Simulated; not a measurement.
Values are calculated unless marked as measured or tabulated.
Species: the nickel ion Ni18+. Configuration: [He] 2s1.75 2p6 3p0.25 (fractional occupations, a model configuration). Code: a radial shooting solver on a logarithmic mesh with Libxc functionals. Model: Dirac Kohn-Sham, Wu-Cohen GGA, spin-unpolarised, spherical densities, finite nucleus; open shells fill j = l - 1/2 first; Fermi nuclear charge, rms radius 3.7757 fm.

Normalised radial functions P(r) = r R(r) (large component), r in bohr:

```
   r/bohr * 2s1/2, o 2p1/2 (the largest magnitude, 2.13, reaches the edge; | marks zero, & curves that meet)
 0.002236                             o  *
 0.002775                             o  *
 0.003472                             o   *
 0.004343                             o    *
  0.00539                             o     *
 0.006744                             o      *
 0.008437                             |o      *
  0.01047                             |o       *
   0.0131                             |o         *
  0.01639                             | o         *
   0.0205                             |  o         *
  0.02545                             |   o        *
  0.03184                             |     o      *
  0.03983                             |       o   *
  0.04943                             |        * o
  0.06185                             |   *         o
  0.07737                           * |                 o
  0.09603                    *        |                     o
   0.1201            *                |                        o
   0.1503     *                       |                          o
   0.1865  *                          |                          o
   0.2334   *                         |                       o
    0.292       *                     |                 o
   0.3624              *              |            o
   0.4533                    *        |      o
   0.5672                         *   |  o
   0.7039                            *|o
   0.8806                             &
    1.102                             &
    1.367                             &
    1.711                             &
```

2s1/2: eigenvalue -1635.5 eV, 1 radial node at r = 0.0726 bohr, <r> = 0.240 bohr, 90 % of the charge inside 0.370 bohr. 2p1/2: eigenvalue -1518.8 eV, 0 radial nodes, <r> = 0.208 bohr, 90 % of the charge inside 0.339 bohr.

Cost: the calculation behind this took 0.06 s of wall time on one thread (processor not recorded).
